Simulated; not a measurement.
Input (B3LYP-D3(BJ)/def2-TZVP):

Input:
```yaml
crystal:
  periodic: [false, false, false]
  atoms:
    - {symbol: In, position_ang: [-0.73762380, -0.69943272, -0.74881511]}
    - {symbol: Cl, position_ang: [0.77724311, 0.64293643, 0.73534818]}
basis:
  gaussian:
    orbitals: def2-TZVP
hamiltonian:
  xc: b3lyp
  dispersion: d3bj
total_charge: 1
magnetization: {spin_polarized: true, initial_magnetization: 1}
relax: {f_tol: 0.002, max_steps: 150}
```

Output:

```
Functional definition: B3LYP
integrals: 0.02 GiB planned
728 factors; their error is unknown
mean field: 0.31 GiB planned
mean field evaluation 1: about -17682.1943 eV, gradient 3.9e1 eV
mean field evaluation 2: about -17531.9901 eV, gradient 1.2e2 eV
mean field evaluation 4: about -17691.3587 eV, gradient 8.3e0 eV
mean field evaluation 8: about -17691.7869 eV, gradient 7.9e-2 eV
mean field evaluation 16: about -17691.8598 eV, gradient 6.2e-5 eV
mean field -17691.85984969 eV, -650.1638575028 hartree, gradient 1.5e-5 eV, S^2 0.757813; 1 other end points of the search recorded, 0 dependent functions left out
the calculation of the forces begins
reference -17691.86004581 eV, -650.1638647100 hartree; 19, 18 occupied and 68, 69 virtual orbitals, 728 factors
relax step   1: F+E_penalty+E_count = -17691.94339466 eV  Δ(F+E_penalty+E_count) = +0.000e0 eV  max|allowed force component| = 4.837e-1 eV/Å  Δτ_max = 0.0000 Å  (51 SCF iters, accepted)
these checks for a lower state are left out or cut short: starts, cluster_reference, orbital_swaps, neighbouring_geometries, increment
integrals: 0.02 GiB planned
728 factors; their error is unknown
mean field: 0.31 GiB planned
mean field evaluation 32: about -17691.9311 eV, gradient 2.0e-5 eV
mean field -17691.93106900 eV, -650.1664747643 hartree, gradient 2.0e-5 eV, S^2 0.756343; 0 other end points of the search recorded, 0 dependent functions left out
the calculation of the forces begins
reference -17691.93126282 eV, -650.1664818869 hartree; 19, 18 occupied and 68, 69 virtual orbitals, 728 factors
relax step   2: F+E_penalty+E_count = -17692.01510100 eV  Δ(F+E_penalty+E_count) = -7.171e-2 eV  max|allowed force component| = 2.060e-1 eV/Å  Δτ_max = 0.0586 Å  (38 SCF iters, accepted)
these checks for a lower state are left out or cut short: starts, cluster_reference, orbital_swaps, neighbouring_geometries, increment
integrals: 0.02 GiB planned
728 factors; their error is unknown
mean field: 0.31 GiB planned
mean field -17691.93571401 eV, -650.1666454651 hartree, gradient 1.6e-5 eV, S^2 0.755301; 0 other end points of the search recorded, 0 dependent functions left out
the calculation of the forces begins
reference -17691.93590637 eV, -650.1666525344 hartree; 19, 18 occupied and 68, 69 virtual orbitals, 728 factors
relax step   3: F+E_penalty+E_count = -17692.02000356 eV  Δ(F+E_penalty+E_count) = -4.903e-3 eV  max|allowed force component| = 1.562e-1 eV/Å  Δτ_max = 0.0373 Å  (37 SCF iters, accepted)
these checks for a lower state are left out or cut short: starts, cluster_reference, orbital_swaps, neighbouring_geometries, increment
integrals: 0.02 GiB planned
728 factors; their error is unknown
mean field: 0.31 GiB planned
mean field -17691.93929875 eV, -650.1667772018 hartree, gradient 2.1e-5 eV, S^2 0.755699; 0 other end points of the search recorded, 0 dependent functions left out
the calculation of the forces begins
reference -17691.93949167 eV, -650.1667842915 hartree; 19, 18 occupied and 68, 69 virtual orbitals, 728 factors
relax step   4: F+E_penalty+E_count = -17692.02349378 eV  Δ(F+E_penalty+E_count) = -3.490e-3 eV  max|allowed force component| = 4.406e-3 eV/Å  Δτ_max = 0.0143 Å  (38 SCF iters, accepted)
these checks for a lower state are left out or cut short: starts, cluster_reference, orbital_swaps, neighbouring_geometries, increment
integrals: 0.02 GiB planned
728 factors; their error is unknown
mean field: 0.31 GiB planned
mean field -17691.93929805 eV, -650.1667771760 hartree, gradient 4.5e-5 eV, S^2 0.755684; 0 other end points of the search recorded, 0 dependent functions left out
the calculation of the forces begins
reference -17691.93949094 eV, -650.1667842649 hartree; 19, 18 occupied and 68, 69 virtual orbitals, 728 factors
relax step   5: F+E_penalty+E_count = -17692.02349673 eV  Δ(F+E_penalty+E_count) = -2.943e-6 eV  max|allowed force component| = 1.111e-3 eV/Å  Δτ_max = 0.0005 Å  (28 SCF iters, accepted)
integrals: 0.02 GiB planned
728 factors; their error is unknown
mean field: 0.31 GiB planned
mean field evaluation 64: about -17691.8681 eV, gradient 3.1e-1 eV
mean field -17691.93929805 eV, -650.1667771760 hartree, gradient 4.5e-5 eV, S^2 0.755684; 2 other end points of the search recorded, 0 dependent functions left out
the calculation of the forces begins
reference -17691.93949094 eV, -650.1667842649 hartree; 19, 18 occupied and 68, 69 virtual orbitals, 728 factors
Total energy: -17692.02368962 eV, -650.1698785093 hartree
Atom 0 at    -0.688084    -0.655534    -0.700279 Å, force    -0.001111    -0.000985    -0.001089 eV/Å
Atom 1 at     0.727703     0.599038     0.686812 Å, force     0.001111     0.000985     0.001089 eV/Å
Dipole moment:    -0.378690    -0.335569    -0.371015 e Å
```
